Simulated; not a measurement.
Results of a calculation; reference values are marked as such.
Ne I, 10 electrons, occupied as [Ne]. Level of theory: Dirac Kohn-Sham, PBE, spin-unpolarised, spherical densities, finite nucleus; Fermi nuclear charge, rms radius 3.0055 fm (a radial shooting solver on a logarithmic mesh with Libxc functionals).

Normalised radial functions P(r) = r R(r) (large component), r in bohr:

| r | 1s1/2 | 2s1/2 | 2p1/2 |
|---|---|---|---|
| 0.005027 | 0.2930 | 0.0697 | 0.0008 |
| 0.006923 | 0.3956 | 0.0941 | 0.0014 |
| 0.009457 | 0.5265 | 0.1252 | 0.0026 |
| 0.01302 | 0.6990 | 0.1661 | 0.0047 |
| 0.01779 | 0.9097 | 0.2158 | 0.0086 |
| 0.0245 | 1.1706 | 0.2768 | 0.0156 |
| 0.03347 | 1.4614 | 0.3435 | 0.0278 |
| 0.0461 | 1.7740 | 0.4118 | 0.0494 |
| 0.06298 | 2.0499 | 0.4642 | 0.0848 |
| 0.08673 | 2.2344 | 0.4788 | 0.1436 |
| 0.1185 | 2.2399 | 0.4224 | 0.2316 |
| 0.1632 | 2.0055 | 0.2573 | 0.3605 |
| 0.2229 | 1.5524 | -0.0253 | 0.5227 |
| 0.307 | 0.9729 | -0.4118 | 0.7087 |
| 0.4194 | 0.4730 | -0.7933 | 0.8709 |
| 0.5775 | 0.1566 | -1.0480 | 0.9593 |
| 0.789 | 0.0330 | -1.0559 | 0.9249 |
| 1.087 | 0.0035 | -0.8296 | 0.7693 |
| 1.484 | 0.0002 | -0.5085 | 0.5506 |
| 2.044 | 0.0000 | -0.2280 | 0.3265 |
| 2.793 | 0.0000 | -0.0727 | 0.1587 |
| 3.846 | 0.0000 | -0.0138 | 0.0565 |

1s1/2: eigenvalue -830.77 eV, 0 radial nodes, <r> = 0.158 bohr, 90 % of the charge inside 0.283 bohr. 2s1/2: eigenvalue -36.404 eV, 1 radial node at r = 0.218 bohr, <r> = 0.897 bohr, 90 % of the charge inside 1.45 bohr. 2p1/2: eigenvalue -13.402 eV, 0 radial nodes, <r> = 0.979 bohr, 90 % of the charge inside 1.74 bohr.

Run time: the run behind this took 0.03 s on one thread (processor not recorded).
